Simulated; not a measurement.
Task: Isoelectronic series with 72 electrons, each ion in its NIST ground configuration. Calculated with a radial shooting solver on a logarithmic mesh with Libxc functionals: scalar-relativistic Kohn-Sham, r2SCAN, spin-polarised, spherical densities, finite nucleus; open shells are filled with parallel spins first (spin-orbit coupling, left out, can overturn this in heavy ions); meta-GGA in the generalised Kohn-Sham scheme; Fermi nuclear charge, rms radius of each element as measured or else 0.836 A^(1/3) + 0.57 fm. Total energies (hartree) and mean radii <r> (bohr) (* marks an orbital that is empty in some or all of the ions):

ion,configuration,E (hartree),5d down*,5d up,5p down,5p up,4f down
Ir5+,[Xe] 4f14 5d4,-17820.4112,1.406,1.417,1.097,1.110,0.5310
Au7+,[Xe] 4f14 5d4,-18997.1812,1.250,1.258,1.020,1.030,0.4939
Tl9+,[Xe] 4f14 5d4,-20220.5606,1.134,1.141,0.9544,0.9616,0.4628
Bi11+,[Xe] 4f14 5d4,-21491.4385,1.043,1.049,0.8970,0.9026,0.4361
At13+,[Xe] 4f14 5d4,-22810.8763,0.9686,0.9732,0.8465,0.8511,0.4128
Fr15+,[Xe] 4f14 5d4,-24179.5533,0.9058,0.9096,0.8016,0.8055,0.3922
Ac17+,[Xe] 4f14 5d4,-25599.4832,0.8518,0.8550,0.7615,0.7648,0.3738
Pa19+,[Xe] 4f14 5d4,-27071.3583,0.8046,0.8074,0.7254,0.7282,0.3572
Np21+,[Xe] 4f14 5d4,-28596.6817,0.7630,0.7654,0.6927,0.6951,0.3422
Bk25+,[Xe] 4f14 5d4,-31814.2453,0.6925,0.6944,0.6354,0.6373,0.3160
Es27+,[Xe] 4f14 5d4,-33509.9938,0.6623,0.6639,0.6102,0.6119,0.3044
Md29+,[Xe] 4f14 5d4,-35266.2900,0.6348,0.6363,0.5869,0.5884,0.2938

Estimate the row of Am23+ ([Xe] 4f14 5d4).

Result: E (hartree) -30176.3630; 5d down* 0.7259; 5d up 0.7280; 5p down 0.6628; 5p up 0.6649; 4f down 0.3285.

Cost: 13 timed runs behind this needed 0.19 to 0.22 s of wall time each (median 0.21 s), on one thread (processor not recorded).
